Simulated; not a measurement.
Reactions of CH₅B₂FO, SMILES `BCB(O)F`.

Computed with an electronic-structure code on PBE0-D4/def2-TZVP structures; ΔE is electronic, products minus reactants. CCSD(T)/CBS adds triple-zeta CCSD(T) − MP2 to the extrapolated MP2 energy (def2 sets, frozen cores). This one scheme is used for every species. Functionals use def2-TZVPP. Elements past krypton have def2 core potentials. For Ge, Se, Sn outer-core shells are correlated without core-valence functions, which leaves a few kJ/mol of doubt a bond. Scalar relativity is left out up to krypton. Each species was taken in one conformer, which may not be the lowest.

| reaction | CCSD/CBS(def2) (kJ/mol) | ωB97M-V (kJ/mol) |
| --- | --- | --- |
| `BCB(O)F` + NH₃ → `NB(O)F` + `BC` | -80 | -78 |
| `BCB(O)F` + `[F][AlH2]` → `O[B](F)[AlH][F]` + `BC` | 46 | 48 |
| `BCB(O)F` + `C[SiH](N)Cl` → `BN[SiH](C)Cl` + `CB(O)F` | -127 | -127 |
| `BCB(O)F` + `F[CH2][SnH3]` → `[BH2][SnH2][CH2]F` + `CB(O)F` | 15 | 24 |
| `BCB(O)F` + `[OH][Al]([F])[SH]` → `BC[O][Al]([F])[SH]` + `OBF` | 118 | 116 |
| `BCB(O)F` + `[OH][Al]([OH])[F]` → `B[O][Al]([OH])[F]` + `CB(O)F` | -132 | -131 |
| `BCB(O)F` + `O=[C](O)[GeH3]` → `BO[C](=O)[GeH3]` + `CB(O)F` | -101 | -98 |
| `BCB(O)F` + `CC(N)O` → `BNC(C)O` + `CB(O)F` | -145 | -146 |
| `BCB(O)F` + `C[CH2][ZnH]` → `[BH2][Zn][CH2]C` + `CB(O)F` | 31 | 38 |
| `BCB(O)F` + `OC(F)=[Se]` → `BCOC(F)=[Se]` + `OBF` | 92 | 94 |

(1) Give the CCSD(T)/CBS values in the same order. (Best estimate.)

Largest T1 diagnostic: 0.016, for `OC(F)=[Se]`.

Results:

(1) Computed: -76, 46, -127, 16, 120, -130, -101, -146, 32, 92 kJ/mol.

Wall-clock times of runs on species here (4 to 13 atoms): PBE0-D4/def2-TZVPP single point (24 runs), 0.3 to 5.5 s each on 2 to 4 threads; PBE0-D4/def2-TZVP vibrational analysis (18 runs), 3 s to 2.5 min each on 2 to 4 threads, plus one NVIDIA H100 GPU for one of the runs. They ran on various AMD EPYC, Arm Neoverse and Intel Xeon processors (where recorded). Some hosts and some GPUs were shared with other jobs. The program was a development build.
